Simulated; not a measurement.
`CC(=O)[O][SnH3]` and `C=CCOC(C)=O` differ in one atom or group.

PBE0-D4/def2-TZVP geometries, multiplicity 1. Each molecule was computed in one conformer, which needn't be the lowest.

Elements past krypton have def2 core potentials.

| property | `CC(=O)[O][SnH3]` |
| --- | --- |
| HOMO energy (PBE0/def2-TZVPP) / eV | -8.02 |
| LUMO energy (PBE/def2-TZVPP) / eV | -1.26 |
| HOMO–LUMO gap (B3LYP/def2-TZVPP) / eV | 7.04 |
| HOMO–LUMO gap (PBE0/def2-TZVPP) / eV | 7.54 |
| HOMO energy (B3LYP/def2-TZVPP) / eV | -7.78 |
| HOMO energy (PBE/def2-TZVPP) / eV | -6.43 |

Q: Give the same properties after the change, and the shifts. (Estimate.)

A: the program gave:
| property | `C=CCOC(C)=O` | shift |
| --- | --- | --- |
| HOMO energy (PBE0/def2-TZVPP) / eV | -7.84 | 0.18 |
| LUMO energy (PBE/def2-TZVPP) / eV | -1.18 | 0.08 |
| HOMO–LUMO gap (B3LYP/def2-TZVPP) / eV | 7.23 | 0.19 |
| HOMO–LUMO gap (PBE0/def2-TZVPP) / eV | 7.72 | 0.18 |
| HOMO energy (B3LYP/def2-TZVPP) / eV | -7.60 | 0.18 |
| HOMO energy (PBE/def2-TZVPP) / eV | -6.30 | 0.13 |

With PBE0 the HOMO rises by 0.18 eV and the LUMO rises by 0.36 eV, so the gap widens by about 0.18 eV. PBE moves the HOMO by 0.13 eV and ωB97M-V by 0.27 eV.

B3LYP here is the variant with VWN-RPA as its local correlation; programs differ in this.

Positive LUMOs are unbound, so they and the gaps depend on the basis.

Wall-clock times of runs on species here (11 to 15 atoms): PBE0-D4/def2-TZVPP single point (2 runs), 2.1 to 2.6 s each on 2 to 4 threads, plus one NVIDIA H100 GPU for one of the runs; PBE0-D4/def2-TZVP vibrational analysis, 2.5 min on 4 threads. They ran on AMD EPYC 7R13 or Arm Neoverse V2. The hosts and some GPUs were shared, and the program was a development build.
